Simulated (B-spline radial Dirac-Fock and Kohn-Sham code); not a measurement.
# Rn 6s: cross section and angular parameters

System: atomic radon in the configuration [Xe] 4f14 5d10 6s2 6p6; threshold 25.25 eV (orbital energy of the model). Level of theory: Dirac-Hartree-Slater photoionisation with a Latter tail; cross sections with all multipoles, angular parameters from the dipole term and its interference with E2; a radial finite-basis atomic code.

For linearly polarised light dσ/dΩ = σ/(4π) [1 + β P₂(cos θ) + (δ + γ cos²θ) sin θ cos φ], with θ from the polarisation vector and φ the angle between the beam and the projection of the electron momentum on the plane normal to the polarisation.

```tsv
hν (eV)	σ (kb)	β	γ
50.8	87.2	-0.893	0.041
89.3	44.4	0.174	-0.111
96.4	42.3	0.349	-0.089
100	41.2	0.424	-0.077
139	31.3	0.901	0.035
162	27.1	1.055	0.087
200	22.3	1.232	0.162
215	20.7	1.283	0.187
217	20.6	1.289	0.191
517	7.14	1.632	0.445
707	4.60	1.695	0.501
961	?	?	?
1000	2.77	1.748	0.531
1070	2.50	1.757	0.533
1140	2.27	1.764	0.533
1150	2.24	1.765	0.533
1160	2.21	1.766	0.533
1450	1.56	1.790	0.519
1590	1.35	1.799	0.506
1910	1.00	1.814	0.472
2000	0.931	1.818	0.461
2040	0.902	1.819	0.456
3520	0.366	1.856	0.264
3830	0.317	1.860	0.226
4550	0.235	1.869	0.142
5414.7	0.173	1.876	0.057
6360	0.129	1.883	-0.020
8047.8	0.0839	1.891	-0.116
9251.7	0.0646	1.894	-0.157
12000	0.0392	1.900	-0.187
```

Question: Give the values at 961 eV.

Answer: σ = 2.94 kb, β = 1.742, γ = 0.530. For an s subshell δ is negligible.

Values without a named source are computed, but for edge energies of neutral atoms, which are taken from tables.
